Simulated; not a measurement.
The same path of C5H13Al + H2 (21 atoms, charge 0, multiplicity 1) was run 3 times with different band settings. Lost on the way: Al1–C2, H20–H21. Made: Al1–H20, C2–H21.

Method: RKS PBE/6-31G* in the program.

Relaxed end points:

```xyz
21
Properties=species:S:1:pos:R:3
Al -0.063 0.319 0.116
C -0.159 0.609 2.077
H -1.081 0.202 2.529
H 0.703 0.172 2.612
H -0.147 1.693 2.307
C 1.689 0.359 -0.831
H 1.731 -0.506 -1.526
H 1.683 1.241 -1.507
C 2.955 0.390 0.049
H 3.885 0.428 -0.549
H 2.965 1.269 0.719
H 3.025 -0.503 0.697
C -1.747 0.120 -0.932
H -2.382 -0.639 -0.431
H -2.320 1.065 -0.818
C -1.601 -0.219 -2.428
H -2.578 -0.288 -2.944
H -1.005 0.541 -2.964
H -1.089 -1.187 -2.580
H 0.245 -2.597 0.298
H 0.184 -2.388 1.018
```

```xyz
21
Properties=species:S:1:pos:R:3
Al 0.263 -0.958 -0.501
C -0.181 -0.376 2.473
H -1.158 0.125 2.413
H 0.123 -0.484 3.526
H 0.580 0.234 1.958
C 2.147 -0.327 -0.577
H 2.740 -0.871 0.185
H 2.555 -0.691 -1.545
C 2.389 1.191 -0.459
H 3.458 1.457 -0.573
H 1.829 1.756 -1.225
H 2.066 1.583 0.523
C -1.291 0.195 -0.966
H -2.150 -0.064 -0.317
H -1.064 1.259 -0.763
C -1.708 0.029 -2.447
H -2.590 0.646 -2.703
H -0.900 0.329 -3.140
H -1.970 -1.017 -2.687
H 0.009 -2.545 -0.302
H -0.256 -1.389 2.038
```

Common settings: spring 5.0 eV/Å²; optimiser quadratic models (default); start path through a guess of the saddle point; force threshold 0.03 eV/Å; iteration limit 60; end points relaxed.

| run | movable images | climbing image |
| --- | --- | --- |
| 1 | 5 | yes |
| 2 | 2 | no |
| 3 | 6 | no |

Task: What does each run give, and how far can it be trusted?

Result: Run 1: converged after 27 iterations, highest image 0.969 eV above the first end. A vibrational analysis at the climbing image gives one clearly imaginary mode, 1191i cm⁻¹: a first-order saddle point.
Run 2: converged after 12 iterations, highest image 0.016 eV above the first end. No image climbed, so the highest image needn't sit at the top of the path. A band with more images between the same ends climbed to 0.97 eV, so this one has probably stepped over the top. So few images can step over the top or miss a turn of the path.
Run 3: converged after 16 iterations, highest image 0.189 eV above the first end. No image climbed, so the highest image needn't sit at the top of the path.
The orbitals stay closed-shell, which can raise the energy where a bond breaks towards radicals; this wasn't checked here.

Wall time of the runs: PBE/6-31G* relaxation (2 runs, 21 atoms), 57 to 63 s each; PBE/6-31G* vibrational analysis, 2.4 min; PBE/6-31G* path search (3 runs, 21 atoms), 53 s to 4.4 min each. They ran on 4 threads of Arm Neoverse V2. Launch command: `dft run input.yaml --threads 4 --pin off --max-ram 5120MiB --backend cpu --events-out ev --progress --plain --runs-dir out`. The times give a sense of scale, and aren't a controlled comparison. The hosts were shared, so the times are rough. The program was a development build.
